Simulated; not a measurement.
Reactions of GaH7SSi2 (`[SiH3][SiH2][S][GaH2]`).

Isolated molecules relaxed with PBE0-D4/def2-TZVP; ΔE leaves out vibrations. CCSD(T)/CBS adds triple-zeta CCSD(T) − MP2 to the extrapolated MP2 energy (def2 sets, frozen cores). This one scheme is used for every species. Functionals use def2-TZVPP. Elements past krypton have def2 core potentials. For Ga, I outer-core shells are correlated without core-valence functions, which leaves a few kJ/mol of doubt a bond. Scalar relativity is left out up to krypton. Each species was taken in one conformer, which may not be the lowest. Close contacts that the SMILES don't draw, and that count in the energies: Ga···S 2.53 Å in `S[PH][GaH2]`.

```
                                                                    reaction  CCSD(T)/CBS(def2) (kJ/mol)
`[SiH3][SiH2][S][GaH2]` + `NC[SiH3]` → `[SiH3]C[NH][GaH2]` + `[SiH3][SiH2]S`                           ?
               `[SiH3][SiH2][S][GaH2]` + HI → `[SiH3][SiH2]I` + `[SH][GaH2]`                         -30
            `[SiH3][SiH2][S][GaH2]` + `PS` → `S[PH][GaH2]` + `[SiH3][SiH2]S`                           ?
           `[SiH3][SiH2][S][GaH2]` + `BC` → `B[CH2][GaH2]` + `[SiH3][SiH2]S`                          85
                `[SiH3][SiH2][S][GaH2]` + H₂ → `[SiH3][SiH3]` + `[SH][GaH2]`                           ?
              `[SiH3][SiH2][S][GaH2]` + H₂O → `O[SiH2][SiH3]` + `[SH][GaH2]`                         -13
      `[SiH3][SiH2][S][GaH2]` + `CC=O` → `CC(=O)[SiH2][SiH3]` + `[SH][GaH2]`                          79
             `[SiH3][SiH2][S][GaH2]` + HCl → `[SiH3][SiH2]Cl` + `[SH][GaH2]`                         -30
                   `[SiH3][SiH2][S][GaH2]` + CH₄ → `C[SiH2][S][GaH2]` + SiH₄                           1
       `[SiH3][SiH2][S][GaH2]` + `OC#CO` → `OC#C[O][GaH2]` + `[SiH3][SiH2]S`                          26
```

(1) Fill in the missing values. (An estimate is asked.)

Largest T1 diagnostic: 0.015, for `CC(=O)[SiH2][SiH3]`.

Results:

(1) Computed: `[SiH3][SiH2][S][GaH2]` + `NC[SiH3]` → `[SiH3]C[NH][GaH2]` + `[SiH3][SiH2]S`: +49.3 kJ/mol; `[SiH3][SiH2][S][GaH2]` + `PS` → `S[PH][GaH2]` + `[SiH3][SiH2]S`: +44.8 kJ/mol; `[SiH3][SiH2][S][GaH2]` + H₂ → `[SiH3][SiH3]` + `[SH][GaH2]`: +40.5 kJ/mol.

Wall times of runs on species here (2 to 13 atoms): PBE0-D4/def2-TZVPP single point (24 runs), 0.05 to 6.5 s each on 2 to 4 threads; CCSD(T)/def2-TZVPP single point (24 runs), 0.1 s to 3.2 min each on 2 to 4 threads, plus one NVIDIA H100 GPU for 2 of the runs; PBE0-D4/def2-TZVP relaxation (24 runs), 0.15 to 91 s each on 2 to 4 threads, plus one NVIDIA H100 GPU for one of the runs; PBE0-D4/def2-TZVP vibrational analysis (24 runs), 0.15 s to 2.8 min each on 2 to 4 threads, plus one NVIDIA H100 GPU for one of the runs. They ran on various AMD EPYC and Arm Neoverse processors (where recorded). Some hosts and some GPUs were shared, so the times are rough. The program was a development build.
